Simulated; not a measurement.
The numbers below are computed, except where a source is named.
The zirconium ion Zr+, configuration [Kr] 4d2 5s0.75 5d0.25 (fractional occupations, a model configuration). Level of theory: Dirac Kohn-Sham, revPBE, spin-unpolarised, spherical densities, point nucleus; open shells fill j = l - 1/2 first (a radial shooting solver on a logarithmic mesh with Libxc functionals).

Unscreened Slater integrals over Kohn-Sham orbitals (cm^-1). Large and small components are both included. Empty in this configuration: 4d5/2.

integral          value
F0(5d3/2,5d3/2)   25860
F2(5d3/2,5d3/2)   13685
F0(5d3/2,5s1/2)   32229
G2(5d3/2,5s1/2)  3824.9
F0(5d3/2,4d3/2)   34000
F2(5d3/2,4d3/2)  6171.9
G0(5d3/2,4d3/2)  2032.7
G2(5d3/2,4d3/2)  2240.8
F0(5d3/2,4p3/2)   35163
F2(5d3/2,4p3/2)  4656.0
G1(5d3/2,4p3/2)  3581.0
G3(5d3/2,4p3/2)  2315.6
F0(5d3/2,4d5/2)   33971
F2(5d3/2,4d5/2)  6217.7
G2(5d3/2,4d5/2)  2240.8
G4(5d3/2,4d5/2)  1715.3
F0(5s1/2,5s1/2)   58014
F0(5s1/2,4d3/2)   68033
G2(5s1/2,4d3/2)   17281
F0(5s1/2,4p3/2)   72715
G1(5s1/2,4p3/2)  5416.7
F0(5s1/2,4d5/2)   67898
G2(5s1/2,4d5/2)   17555
F0(4d3/2,4d3/2)   95485
F2(4d3/2,4d3/2)   46902
F0(4d3/2,4p3/2)  112820
F2(4d3/2,4p3/2)   52581
G1(4d3/2,4p3/2)   63786
G3(4d3/2,4p3/2)   38526
F0(4d3/2,4d5/2)   95053
F2(4d3/2,4d5/2)   46680
G2(4d3/2,4d5/2)   46670
G4(4d3/2,4d5/2)   30057
F0(4p3/2,4p3/2)  143570
F2(4p3/2,4p3/2)   75481
F0(4p3/2,4d5/2)  112110
F2(4p3/2,4d5/2)   52022
G1(4p3/2,4d5/2)   62880
G3(4p3/2,4d5/2)   37974
F0(4d5/2,4d5/2)   94626
F2(4d5/2,4d5/2)   46466
F4(4d5/2,4d5/2)   29921

Cost: the run behind this took 0.19 s (wall time) on one thread (processor not recorded).
